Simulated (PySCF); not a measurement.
C3H9ClSi2, SMILES C/C=C(/[SiH3])[SiH2]Cl.

Geometry optimised at PBE0-D3(BJ)/def2-SVP. The structure was generated by enumeration; whether it is a known compound was not checked. The values are those of a single conformer.

Two levels are set side by side: TDA-PBE/def2-SVPD (PySCF) and TDA-LC-ωPBE/def2-SVPD (PySCF). Vertical, same geometry. The lowest singlet is HOMO−1→LUMO 95 % with PBE and HOMO−1→LUMO 86 % with the other functional; states are paired by order. Differences are taken from unrounded values.

| quantity | TDA-PBE |
|---|---|
| lowest singlet excitation (eV) | 5.01 |
| lowest triplet excitation (TDA) (eV) | 3.89 |
| first bright state (f over 0.05) (eV) | 5.74 |
| its oscillator strength | 0.13 |

Question: These are the TDA-PBE values. What does TDA-LC-ωPBE give? (Estimate from the structure and the level; the computed values follow.)

Answer: 
```tsv
quantity	TDA-LC-ωPBE	TDA-PBE minus TDA-LC-ωPBE
lowest singlet excitation (eV)	5.87	-0.87
lowest triplet excitation (TDA) (eV)	3.79	0.10
first bright state (f over 0.05) (eV)	6.78	-1.04
its oscillator strength	0.39	-0.26
```

A lower first singlet is the usual sign of a functional without exact exchange. Differences between two approximate levels are no errors against the true value.

Rough cost on one machine, each run with all the roots and properties that it gave: TDA-LC-ωPBE against TDA-PBE about 4 times.
